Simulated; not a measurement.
Reaction (atomization): `C=C[Si](N)(O)Cl` → 2 C• + Cl• + 6 H• + N• + O• + Si•

Program: an electronic-structure code. Geometries: PBE0-D4/def2-TZVP. ΔE: electronic, gas phase. CBS: MP2 limit from def2 TZ/QZ plus the TZ coupled-cluster correction, frozen cores. This one scheme is used for every species, atoms too. DFT in def2-TZVPP. B3LYP here is the variant with VWN-RPA as its local correlation; programs differ in this. Open shells (•) are unrestricted, without spin–orbit coupling. Spin–orbit coupling would lower the free atoms: a little for C, Cl, O, Si. Each species was taken in one conformer, which may not be the lowest.

`C=C[Si](N)(O)Cl`:

Cartesian coordinates in Å:
```
C -1.361 0.232 -1.361
C -1.152 -0.476 -0.254
Si 0.385 -0.326 0.762
N 1.159 1.143 0.377
O 1.451 -1.555 0.565
Cl -0.167 -0.505 2.738
H -2.267 0.128 -1.952
H -0.629 0.948 -1.724
H -1.915 -1.183 0.065
H 2.100 1.290 0.708
H 0.633 2.002 0.406
H 1.763 -1.697 -0.331
```

CCSD(T)/CBS gives +49.23 eV.

Q: Another level gave +48.81 eV. Which?
A. B3LYP/def2-TZVPP
B. PBE/def2-TZVPP
C. PBE0-D4/def2-TZVPP
D. MP2/def2-TZVPP

A: D. MP2/def2-TZVPP 48.81, B3LYP 48.54, PBE0-D4 49.13, PBE 49.76 eV.

Largest T1 diagnostic among the species: 0.012.

From PBE to PBE0 (25 % exact exchange), in def2-TZVPP and without D4, ΔE moves by −0.90 eV: exact exchange takes away binding that semilocal exchange gives to molecules. In def2-TZVPP, CCSD(T) changes the Hartree–Fock value by +12.42 eV (the triples alone add +0.80 eV) and MP2 changes it by +13.50 eV; breaking electron pairs costs correlation energy, which Hartree–Fock lacks.

For atomizations the MP2-based limit and the directly extrapolated one differ by several kJ/mol either way, and by 10 to 25 for some Ge, Se and Sn compounds, so smaller differences from it don't rank the levels.

Wall-clock times of runs on species here (12 atoms): PBE0-D4/def2-TZVPP single point, 2.6 s; CCSD(T)/def2-TZVPP single point, 5.5 s; PBE0-D4/def2-TZVP relaxation, 20 s. They ran on one NVIDIA H100 GPU, with 2 threads of AMD EPYC 7R13. The hosts and some GPUs were shared with other jobs. The program was a development build.
